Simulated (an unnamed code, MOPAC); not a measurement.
drum (HSn)5(benzylSn)O6(HCO2)6, neutral singlet in the gas phase. In the def2 sets core potentials replace the inner electrons of Sn.

Cartesian coordinates (Å):
```xyz
55

Sn     1.2844     0.5708    -0.0336
O     -0.1565     2.1531    -0.1415
Sn    -2.2025     2.2396     0.4227
O     -2.8730     0.2190     0.3529
Sn    -1.8581    -1.6452     0.5380
O      0.1445    -1.2431    -0.0448
O      0.6636     0.4570    -2.0772
Sn    -0.3427     2.3232    -2.2629
O     -2.3513     1.9019    -1.6865
Sn    -3.4898     0.1031    -1.6941
O     -2.0558    -1.4654    -1.5849
Sn    -0.0012    -1.5689    -2.1484
O      2.7700     2.1291    -0.6110
O      1.6705     3.2492    -2.2729
C      2.6569     3.0048    -1.5176
H      3.5550     3.6560    -1.6761
O     -0.8641     4.4549    -1.9522
O     -2.0739     4.4061    -0.0127
C     -1.5168     4.9718    -0.9991
H     -1.6162     6.0871    -1.0322
O     -4.3439     2.7956     0.4044
O     -5.2193     1.3800    -1.1624
C     -5.2697     2.3194    -0.3159
H     -6.2747     2.7967    -0.1854
O     -4.9732    -1.4195    -1.0722
O     -3.8706    -2.5626     0.5721
C     -4.8630    -2.2985    -0.1685
H     -5.7711    -2.9324     0.0001
O     -1.3535    -3.7780     0.2388
O     -0.1630    -3.7365    -1.7129
C     -0.7113    -4.2986    -0.7211
H     -0.6171    -5.4142    -0.6854
O      2.1313    -2.1448    -2.1153
O      3.0235    -0.6738    -0.6108
C      3.0661    -1.6398    -1.4243
H      4.0715    -2.1154    -1.5565
H     -2.0655     2.4787     2.1198
H     -1.6818    -1.7504     2.2460
H     -0.5017     2.4507    -3.9682
H     -3.9574     0.0114    -3.3447
H     -0.1370    -1.8123    -3.8433
C      1.7731     0.6492     2.0917
C      2.8040    -0.3650     2.4575
C      2.4374    -1.6900     2.7805
C      3.4134    -2.6515     3.0771
C      4.7751    -2.3085     3.0534
C      5.1518    -0.9946     2.7300
C      4.1765    -0.0344     2.4320
H      0.7967     0.4790     2.5868
H      2.0962     1.6929     2.2606
H      1.3722    -1.9687     2.7891
H      3.1075    -3.6781     3.3296
H      5.5414    -3.0631     3.2867
H      6.2163    -0.7159     2.7065
H      4.4768     0.9890     2.1583
```
Charge 0, multiplicity 1.

All levels are single points at this geometry (PBE-D3(BJ)/def2-SVP); Pople sets use spherical d functions. Orbital energies aren't observables, and empty levels follow the basis.

PBE-D3(BJ)/def2-SVP in the unnamed code gives HOMO (eV) = -5.68.

Estimate the HOMO (eV) from each of these levels: CAM-B3LYP-D3(BJ)/def2-SVP in the unnamed code; PBE0-D3(BJ)/def2-SVP in the unnamed code; AM1 in MOPAC; PM3 in MOPAC; PM6 in MOPAC; PM7 in MOPAC.


```csv
level,HOMO (eV)
CAM-B3LYP-D3(BJ)/def2-SVP in the unnamed code,-7.74
PBE0-D3(BJ)/def2-SVP in the unnamed code,-6.64
AM1 in MOPAC,-7.80
PM3 in MOPAC,-8.91
PM6 in MOPAC,-8.67
PM7 in MOPAC,-7.95
```
